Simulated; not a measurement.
Isolated molecules relaxed with PBE0-D4/def2-TZVP; ΔE leaves out vibrations. CBS: MP2 limit from def2 TZ/QZ plus the TZ coupled-cluster correction, frozen cores. Elements past krypton have def2 core potentials. For Hf, Se outer-core shells are correlated without core-valence functions, which leaves a few kJ/mol of doubt a bond. Scalar relativity is left out up to krypton. One conformer a species, not always the lowest. Close contacts that the SMILES don't draw, and that count in the energies: H···Hf 2.67 Å in `CC[Se][Hf]([Cl])([Cl])[Cl]`.

Reaction (redistribution): `CC[Se][Hf]([Cl])([Cl])[Cl]` + `FB[SeH]` → `[Cl][Hf]([Cl])([Cl])[SeH]` + `CC[Se]BF`

```json
{"species": "`CC[Se][Hf]([Cl])([Cl])[Cl]`", "CCSD(T)/CBS(def2) energy (Eh)": "-3907.34506"}
{"species": "`FB[SeH]`", "CCSD(T)/CBS(def2) energy (Eh)": "-2526.56401"}
{"species": "`[Cl][Hf]([Cl])([Cl])[SeH]`", "CCSD(T)/CBS(def2) energy (Eh)": "-3828.82210"}
{"species": "`CC[Se]BF`", "CCSD(T)/CBS(def2) energy (Eh)": "-2605.08733"}
```

(1) Work out ΔE.

Largest T1 diagnostic among the species: 0.014.

## Answers

(1) ΔE = (-3828.82210) + (-2605.08733) − (-3907.34506) − (-2526.56401) = -0.00036 Eh = -0.2 kcal/mol.

The D4 term adds +1.6 kcal/mol with B3LYP and +1.0 kcal/mol with PBE0; it sums over pairs of atoms, weighted by their polarisabilities, and B3LYP, whose exchange is more repulsive, gets the larger term. In def2-TZVPP, CCSD(T) changes the Hartree–Fock value by +3.6 kcal/mol (the triples alone add +0.6 kcal/mol) and MP2 changes it by +4.6 kcal/mol.

B3LYP here is the variant with VWN-RPA as its local correlation; programs differ in this.

Wall times of runs on species here (5 to 12 atoms): PBE0-D4/def2-TZVPP single point (4 runs), 1.6 to 5.5 s each on 2 to 4 threads, plus one NVIDIA H100 GPU for one of the runs; CCSD(T)/def2-TZVPP single point (4 runs), 20 s to 5.1 min each on 2 to 4 threads, plus one NVIDIA H100 GPU for one of the runs. They ran on AMD EPYC 7R13 or Arm Neoverse V2 (where recorded). Some hosts and some GPUs were shared with other jobs. The program was a development build.
